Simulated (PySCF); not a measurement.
# A survey of ²⁹Si NMR shifts

PySCF 2.14 calculation with shielding tensors at PBE0/pcSseg-1 (GIAO) and structure optimised with PBE0-D3(BJ)/def2-SVP; non-relativistic, single conformer, equivalent nuclei averaged, gas phase.

Shieldings were converted by a linear fit to measured shifts: ²⁹Si (scatter 9.7 ppm rms, 23.4 ppm with the 5 outliers that the fit left out vs TMS, solution or neat liquid). A few per cent of atoms miss by over 2 rms, more outside the fitted compound classes.

(1) Give the ²⁹Si shifts of `C[N]([SiH3])[GeH3]`, `BS[SiH3]`, `[SiH3]O[SiH2]Cl`.

(2) Order these by ²⁹Si shift, lowest first.
A. Cc1nncn1[SiH](C)C
B. P[SiH2][AsH2]
C. B[C@H]1CCN[SiH2]1
D. O=C=PC[SiH3]

Answers

(1) 
| compound | environment | δ (ppm) |
| --- | --- | --- |
| C[N]([SiH3])[GeH3] | silicon bonded to N, 3 H | -47.9 |
| BS[SiH3] | silicon bonded to S, 3 H | -51.5 |
| [SiH3:1][O:2][SiH2:3][Cl:4] | Si3: silicon bonded to Cl, O, 2 H | -26.6 |
| [SiH3:1][O:2][SiH2:3][Cl:4] | Si1: silicon bonded to O, 3 H | -43.7 |

(2) D (-65.7 ppm, silicon bonded to C, 3 H), B (-53.2 ppm, silicon bonded to As, P, 2 H), C (-45.1 ppm, silicon bonded to C, N, 2 H, in a 5-membered ring), A (-17.4 ppm, silicon bonded to 2 C, N, H).

Relativistic effects, spin–orbit coupling among them, are left out; they matter for the fourth-row atoms present and their neighbours.

Timing: 7 timed runs behind this (PBE0/pcSseg-1 NMR shielding; inputs of 8 to 20 atoms) took 4.6 to 40 s of wall time each (median 17 s), on one thread of various Arm Neoverse and Intel Xeon processors (where recorded). Some hosts were shared with other jobs, which can slow a run.
